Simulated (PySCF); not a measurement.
tungsten atom (W), quintet (typed; the unrestricted solution is spin-contaminated) (core potentials on W).

The PySCF input:
```python
from pyscf import gto, scf, dft

mol = gto.M(
    atom='''
W     0.000000    0.000000    0.000000
''',
    basis='def2-svpd',
    ecp={'W': 'def2-svpd'},
    charge=0,
    spin=4,
    verbose=4,
)

mf = dft.UKS(mol)
mf.xc = 'camb3lyp'
mf = mf.density_fit(auxbasis='def2-universal-jkfit')
mf.kernel()
```

Give the <S^2> at the level PySCF with DF-CAMB3LYP/def2-SVPD.

7.000

The SCF converged on a broken-symmetry 5d5 6s1 state: five 5d electrons of one spin and a 6s electron of the opposite spin, which mixes quintet and septet. It isn't the atom's 5d4 6s2 quintet ground state.
